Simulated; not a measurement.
Consider the formal exchange of groups at a C–Ga bond: `C#[C][Ga]([NH2])[SiH3]` + CH₃OH → `C#CCO` + `[NH2][GaH][SiH3]`.

Computed with an electronic-structure code on PBE0-D4/def2-TZVP structures; ΔE is electronic, products minus reactants. CCSD(T)/CBS adds triple-zeta CCSD(T) − MP2 to the extrapolated MP2 energy (def2 sets, frozen cores). This one scheme is used for every species. DFT in def2-TZVPP. B3LYP here is the variant with VWN-RPA as its local correlation; programs differ in this. HSE06 is defined as in plane-wave codes. For Ga outer-core shells are correlated without core-valence functions, which leaves a few kJ/mol of doubt a bond. Scalar relativity is left out up to krypton. Each species was taken in one conformer, which may not be the lowest.

```csv
level,ΔE (eV)
BLYP-D4,0.57
B3LYP-D4,0.59
HSE06-D4,0.56
BHLYP-D4,0.64
PBE-QIDH,0.63
CAM-B3LYP,0.56
HF/CBS(def2),0.67
CCSD/CBS(def2),0.68
```

**Question.** What does CCSD(T)/CBS give? (Estimate.)

**Answer.** The calculation gave: +0.69 eV. The listed levels differ from it by -0.12, -0.10, -0.13, -0.05, -0.06, -0.13, -0.02, -0.01 eV.

**Question.** What do rigid-rotor, harmonic-oscillator terms from PBE0-D4/def2-TZVP frequencies (298.15 K, 1 bar) make of the CCSD(T)/CBS value? (An estimate is asked.)

**Answer.** The calculation gave: ΔZPE = -0.05 eV, ΔH = +0.61 eV, ΔS = -10 J/(mol·K), ΔG = +0.64 eV.

Largest T1 diagnostic among the species: 0.015.

From PBE to PBE0 (25 % exact exchange), in def2-TZVPP and without D4, ΔE moves by +0.03 eV. At CCSD(T), def2-SVP lies −0.11 eV from the extrapolated value and def2-TZVPP +0.01 eV. Leaving LDA and LC-ωPBE aside and taking each functional with its dispersion term where it has one, the values, not all of them listed here, spread over 0.14 eV, from B97M-V to B2PLYP. LDA lies −0.13 eV from PBE without D4.

CCSD(T)/CBS has its own doubt, a few kJ/mol and more with outer-core shells, so smaller differences from it don't rank the levels.

Wall-clock times of runs on species here (6 to 11 atoms): CCSD(T)/def2-SVP single point (4 runs), 0.55 to 4.3 s each on 2 to 4 threads, plus one NVIDIA H100 GPU for one of the runs; BHLYP-D4/def2-TZVPP single point (4 runs), 1.1 to 6 s each on 2 to 4 threads; B97M-V/def2-TZVPP single point (4 runs), 3.3 to 13 s each on 2 to 4 threads; PBE0-D4/def2-TZVP vibrational analysis (4 runs), 29 s to 1.8 min each on 2 to 4 threads, plus one NVIDIA H100 GPU for one of the runs. They ran on various AMD EPYC and Arm Neoverse processors (where recorded). Some hosts and some GPUs were shared with other jobs. The program was a development build.
